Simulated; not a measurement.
All-electron atom: Rg in [Rn] 5f14 6d10 7s1 (a chosen configuration; the ground configuration is not known). Calculated with a radial shooting solver on a logarithmic mesh with Libxc functionals: scalar-relativistic Kohn-Sham, HCTH/407, spin-polarised, spherical densities, point nucleus; open shells are filled with parallel spins first (spin-orbit coupling, left out, can overturn this in heavy ions).

Local quantities along the radius. ELF = 1/(1 + alpha^2) is the electron localisation function; alpha = (tau - tau_W)/tau_unif compares the Pauli kinetic energy density with that of the uniform gas (summed over spins). tau is taken from the large components.

r (bohr)     ELF    alpha
0.0005292  1.000  0.01049
0.0007229  1.000  0.01317
0.0009876  1.000  0.01704
0.001349   0.999  0.02296
0.001843   0.999  0.03264
0.002518   0.998  0.04980
0.00344    0.993  0.08320
0.004738   0.976   0.1582
0.006472   0.900   0.3335
0.008842   0.646   0.7396
0.01208    0.364    1.323
0.0165     0.384    1.266
0.02255    0.641   0.7477
0.0308     0.755   0.5689
0.04242    0.561   0.8838
0.05795    0.349    1.365
0.07917    0.605   0.8085
0.1082     0.651   0.7325
0.1478     0.340    1.393
0.2019     0.614   0.7928
0.2758     0.633   0.7617
0.3798     0.295    1.547
0.5188     0.638   0.7537
0.7088     0.528   0.9462
0.9683     0.452    1.102
1.323      0.556   0.8943
1.807      0.490    1.020
2.469      0.372    1.299
3.4        0.185    2.099
4.645      0.038    5.048
6.346      0.002    21.18
8.669      0.000    191.3

On this mesh the ELF has minima near r = 0.014, 0.058, 0.15, 0.38, 0.83 bohr, which separate the shells, and maxima near 0.031 (0.76), 0.092 (0.69), 0.24 (0.70), 0.52 (0.64), 1.3 (0.56).

Cost: the run behind this took 0.41 s of wall time on one thread (processor not recorded).
